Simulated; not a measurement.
Calculated with an electronic-structure code (gas phase, PBE0-D4/def2-TZVP geometries, no zero-point term in ΔE). CBS: MP2 limit from def2 TZ/QZ plus the TZ coupled-cluster correction, frozen cores. This one scheme is used for every species. Functionals use def2-TZVPP. HSE06 is defined as in plane-wave codes. One conformer a species, not always the lowest.

`CC#CBO` + `N#CO` → `N#COBO` + `C#CC`  (ligand exchange at a B–C bond)

`CC#CBO`:

Cartesian coordinates in Å:
```
C 0.565 -1.856 1.154
C 0.238 -0.680 0.378
C -0.040 0.306 -0.265
B -0.334 1.518 -1.126
O -1.278 2.404 -0.723
H 1.599 -1.809 1.505
H 0.462 -2.760 0.548
H -0.088 -1.952 2.025
H 0.260 1.697 -2.155
H -1.384 3.132 -1.340
```

`N#CO`:

Cartesian coordinates in Å:
```
N -1.112 -1.040 0.542
C -0.397 -0.282 0.049
O 0.358 0.571 -0.557
H 1.151 0.751 -0.035
```

`N#COBO`:

```xyz
7

N    -1.531   -0.003    2.404
C    -1.201   -0.112    1.305
O    -0.888   -0.254    0.069
B     0.395    0.043   -0.399
O     0.557   -0.158   -1.710
H     1.228    0.437    0.357
H     1.439    0.047   -2.027
```

`C#CC`:

```xyz
7

C    -0.526    1.234   -1.045
C    -0.155    0.363   -0.307
C     0.293   -0.689    0.583
H    -0.855    2.007   -1.698
H    -0.534   -1.065    1.189
H     0.707   -1.528    0.018
H     1.069   -0.322    1.260
```

```json
{"level": "HSE06", "ΔE (kJ/mol)": "-68.0"}
{"level": "HF/CBS(def2)", "ΔE (kJ/mol)": "-88.5"}
```

**Question.** What does CCSD(T)/CBS give? (An estimate is asked.)

**Answer.** The calculation gave: -76.3 kJ/mol. The listed levels differ from it by 8.3, -12.2 kJ/mol.

Largest T1 diagnostic among the species: 0.015.

Leaving LDA and LC-ωPBE aside and taking each functional with its dispersion term where it has one, the values, not all of them listed here, spread over 18.5 kJ/mol, from BHLYP-D4 to revPBE-D4. LDA lies −6.1 kJ/mol from PBE without D4. In def2-TZVPP, CCSD(T) changes the Hartree–Fock value by +11.2 kJ/mol (the triples alone add +2.2 kJ/mol) and MP2 changes it by +12.2 kJ/mol. At CCSD(T), def2-SVP lies −4.1 kJ/mol from the extrapolated value and def2-TZVPP +0.1 kJ/mol.

CCSD(T)/CBS has its own doubt, a few kJ/mol and more with outer-core shells, so smaller differences from it don't rank the levels.

Wall times of runs on species here (4 to 10 atoms): revPBE-D4/def2-TZVPP single point (4 runs), 0.6 to 1.9 s each; BHLYP-D4/def2-TZVPP single point (4 runs), 0.8 to 2.4 s each; PBE-D4/def2-TZVPP single point (4 runs), 0.7 to 2.3 s each; CCSD(T)/def2-SVP single point (4 runs), 0.45 to 3.2 s each; PBE0-D4/def2-TZVP relaxation (4 runs), 4.9 to 22 s each; PBE0-D4/def2-TZVP vibrational analysis (4 runs), 21 to 87 s each. They ran on 2 to 4 threads of various AMD EPYC and Arm Neoverse processors. The hosts were shared, so the times are rough. The program was a development build.
